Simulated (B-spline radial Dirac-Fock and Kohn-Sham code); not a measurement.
Atomic SCF run for Lr

ΔSCF core binding energies without Breit or QED terms, calculated with a radial atomic solver.

Input (task.json):

```json
{"items": [{"Z": 103, "q": 0, "cfg": [[1, 0, 2], [2, 0, 2], [2, 1, 6], [3, 0, 2], [3, 1, 6], [3, 2, 10], [4, 0, 2], [4, 1, 6], [4, 2, 10], [4, 3, 14], [5, 0, 2], [5, 1, 6], [5, 2, 10], [5, 3, 14], [6, 0, 2], [6, 1, 6], [7, 0, 2], [7, 1, 1]], "A": 266, "rrms": 5.9465, "do": "settings", "holes": ["K", "L3", "M5"],
  "settings": [{"rel": "dirac", "method": "hf", "nuc": "gauss", "radius_factor": 0.5, "rmax": 45.0, "h": 0.22, "order": 8, "points": 10, "c_factor": 1.0, "maxit": 60, "damp": 0.5, "ndamp": 3, "tol": 1e-08}]}]}
```

Command: `python xray2_run.py task.json out`

Ground-state iterations:

```
iter   energy (Ha)        error
   1   -37737.32870804  4.47e+00
   2   -37739.99118204  2.97e-01
   3   -37741.89188592  8.46e-02
   4   -37741.94337667  3.93e-02
   5   -37741.94577106  8.43e-03
   6   -37741.94611236  2.49e-03
   7   -37741.94628645  9.75e-04
   8   -37741.94631600  6.03e-05
   9   -37741.94631633  1.63e-05
  10   -37741.94631636  4.60e-06
  11   -37741.94631636  1.14e-07
```

The ground state converged in 11 iterations, with total energy -37741.94632 Ha, virial ratio 1.75617 and highest orbital energy -3.51 eV. ΔSCF binding energies: K (1s) 154426.0 eV, L3 (2p3/2) 22448.7 eV, M5 (3d5/2) 4895.3 eV.
